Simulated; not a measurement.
Task: Coherent X-ray form factor from a spherical all-electron density. Calculated with a radial shooting solver on a logarithmic mesh with Libxc functionals: Dirac Kohn-Sham, LDA (Slater exchange, Perdew-Wang correlation), spin-unpolarised, spherical densities, finite nucleus; Fermi nuclear charge, rms radius of each element as measured or else 0.836 A^(1/3) + 0.57 fm.

| sin(theta)/lambda (1/angstrom) | f0 (electrons) |
|---|---|
| 0.05 | 84.962 |
| 0.1 | 82.130 |
| 0.15 | 78.182 |
| 0.2 | 73.837 |
| 0.25 | 69.593 |
| 0.3 | 65.674 |
| 0.4 | 58.856 |
| 0.5 | 53.035 |
| 0.6 | 47.939 |
| 0.8 | 39.652 |
| 1 | 33.390 |
| 1.25 | 27.305 |
| 1.5 | 22.575 |
| 2 | 16.645 |

The species is in the configuration that NIST lists as its ground one. Which atom or ion scatters so?

Result: The radium ion Ra2+, [Rn]. Extrapolating in s^2 from the first two rows gives f0(0) = 85.9, near the electron count 86; among species with that count, the fall with angle is slower the higher Z, and the table is that of Z = 88; from so few rows the species is fixed only to a neighbour or two.

Cost: the calculation behind this took 0.26 s (wall time) on one thread (processor not recorded).
